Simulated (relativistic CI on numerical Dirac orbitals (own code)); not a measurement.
Slater and spin-orbit integrals, Ac XXXVI

Method of calculation: Dirac-Coulomb-Breit CI, KLI orbitals optimised for each configuration, a model potential for QED, unscaled Slater integrals (own radial code, finite nucleus).

Slater integrals F^k, G^k are unscaled and averaged over j, outside the closed core [Ar] 3d10 4p6 4d10; ζ comes from projecting the Hamiltonian with its Breit term on Σ l·s of the shell.

- 4s2 4f8: F^2(4f,4f) = 311320, F^4(4f,4f) = 202980, F^6(4f,4f) = 148450, ζ(4f) = 24046 cm⁻¹; <r>(4f) = 0.337, <r^2>(4f) = 0.1301 (bohr units).
- 4s2 4f7 5s: F^2(4f,4f) = 313860, F^4(4f,4f) = 204740, F^6(4f,4f) = 149770, ζ(4f) = 24490, G^3(4f,5s) = 42564 cm⁻¹; <r>(4f) = 0.3347, <r^2>(4f) = 0.1283, <r>(5s) = 0.6042, <r^2>(5s) = 0.4072 (bohr units).
- 4s2 4f6 5s2: F^2(4f,4f) = 316560, F^4(4f,4f) = 206620, F^6(4f,4f) = 151190, ζ(4f) = 24938 cm⁻¹; <r>(4f) = 0.3323, <r^2>(4f) = 0.1264 (bohr units).

Averages of the first 6 configurations, taken without configuration mixing, which lowers the lowest level and can move excited configurations by several eV; other configurations of the list can lie among them:

```
Configuration  Parity  States  Average energy above the lowest level (eV)
      4s2 4f8    even    3003                                        39.4
   4s2 4f7 5s     odd    6864                                       271.7
  4s2 4f6 5s2    even    3003                                       517.4
       4s 4f9     odd    4004                                      1007.4
         4f10    even    1001                                      1978.7
       4f9 5s     odd    4004                                      2212.7
```

The calculation behind this took 0.68 s (wall time) on one thread (processor not recorded).
